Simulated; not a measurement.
Reactions of `Cl[SiH2]S[SiH](Cl)Cl`.

Computed with an electronic-structure code on PBE0-D4/def2-TZVP structures; ΔE is electronic, products minus reactants. CBS: MP2 limit from def2 TZ/QZ plus the TZ coupled-cluster correction, frozen cores. This one scheme is used for every species, atoms too. No spin–orbit coupling; open shells (•) take unrestricted orbitals. Spin–orbit coupling would lower the free atoms: a little for Cl. Each species was taken in one conformer, which may not be the lowest.

(1) Order these by ΔE at CCSD(T)/CBS, lowest first. (Best estimate.)
A. `Cl[SiH2]S[SiH](Cl)Cl` + CH₄ → `C[SiH2]S[SiH](Cl)Cl` + HCl
B. `Cl[SiH2]S[SiH](Cl)Cl` + H• → `Cl[SiH]S[SiH](Cl)Cl`• + H₂
C. `Cl[SiH2]S[SiH](Cl)Cl` + Cl• → `Cl[SiH]S[SiH](Cl)Cl`• + HCl
D. `Cl[SiH2]S[SiH](Cl)Cl` + `CN[SiH3]` → `CN([SiH3])[SiH2]Cl` + `S[SiH](Cl)Cl`
E. `Cl[SiH2]S[SiH](Cl)Cl` + `CN[SiH2]F` → `CN([SiH2]F)[SiH2]Cl` + `S[SiH](Cl)Cl`

Largest T1 diagnostic: 0.012, for `Cl[SiH]S[SiH](Cl)Cl`•.

Results:

(1) B (-59.7 kJ/mol), C (-49.6 kJ/mol), D (-10.1 kJ/mol), E (-1.7 kJ/mol), A (+92.8 kJ/mol).

Wall-clock times of runs on species here: PBE0-D4/def2-TZVP vibrational analysis (7 runs), 0.15 s to 3.2 min each. They ran on 2 to 4 threads of AMD EPYC 7R13 or AMD EPYC 9R45 (where recorded). Some shared hosts; development build.
